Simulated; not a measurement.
Md IX, 93 electrons, occupied as [Rn] 5f7.

Calculated with a radial shooting solver on a logarithmic mesh with Libxc functionals: scalar-relativistic Kohn-Sham, LB94 model potential, spin-polarised, spherical densities, finite nucleus; open shells are filled with parallel spins first (spin-orbit coupling, left out, can overturn this in heavy ions); Fermi nuclear charge, rms radius 5.89 fm (estimated from 0.836 A^(1/3) + 0.57 fm).

Energy parts (eV):
part                   energy
kinetic            1193062.82
electron-nucleus  -2489899.12
Hartree             343413.75
(The LB94 potential has no energy functional, so no total or exchange-correlation energy is given.)

Orbitals (lengths in bohr, moments of r in powers of bohr; <r^-3> diverges for s and p1/2):
orbital  occ.  eigenvalue (eV)  <r^-3>       <r^4>
1s up       1        -146792.6       -   1.164e-07
1s down     1        -146792.6       -   1.164e-07
2s up       1        -28625.76       -  0.00001514
2s down     1        -28625.82       -  0.00001514
2p up       3        -22933.26   71870  0.00001536
2p down     3        -22933.31   71870  0.00001536
3s up       1        -7554.200       -   0.0005327
3s down     1        -7553.824       -   0.0005325
3p up       3        -6007.826   18080   0.0006883
3p down     3        -6007.318   18090   0.0006880
3d up       5        -4853.630    1826   0.0005397
3d down     5        -4853.296    1826   0.0005394
4s up       1        -2134.451       -     0.01031
4s down     1        -2133.404       -     0.01033
4p up       3        -1632.684    4971     0.01508
4p down     3        -1632.024    4963     0.01510
4d up       5        -1193.418   467.1     0.01840
4d down     5        -1192.845   466.2     0.01843
4f up       7        -752.2989   108.6     0.01827
4f down     7        -751.4616   108.5     0.01832
5s up       1        -604.2484       -      0.1623
5s down     1        -603.7997       -      0.1607
5p up       3        -440.5330    1324      0.2740
5p down     3        -439.1530    1339      0.2700
5d up       5        -287.6311   106.6      0.4900
5d down     5        -285.2925   108.4      0.4804
5f up       7        -144.1545   16.42       1.434
5f down     0        -140.8137   16.85       1.427
6s up       1        -193.5484       -       2.775
6s down     1        -189.3916       -       2.828
6p up       3        -147.0886   294.4       5.454
6p down     3        -143.5702   285.3       5.681

The highest occupied level is 6p down at -143.57 eV. Summed over all electrons, <r^2> = 34.16 bohr^2, which gives a Langevin (diamagnetic) susceptibility term of -27.1 x 10^-6 cm^3/mol. Spin moment in Bohr magnetons: 7. The density falls to 0.001 e/bohr^3 at r = 2.74 bohr. The electron density at the nucleus is 1.499e+07 e/bohr^3 (large components only). For comparison, the ionisation energy in NIST's Atomic Spectra Database is 144 eV (theoretical). In exact Kohn-Sham theory the highest level is minus the ionisation energy, but local and semilocal functionals leave it too shallow, through self-interaction and a potential that decays too fast; potentials with the right tail come closer.

The run behind this took 0.32 s of wall time on one thread (processor not recorded).
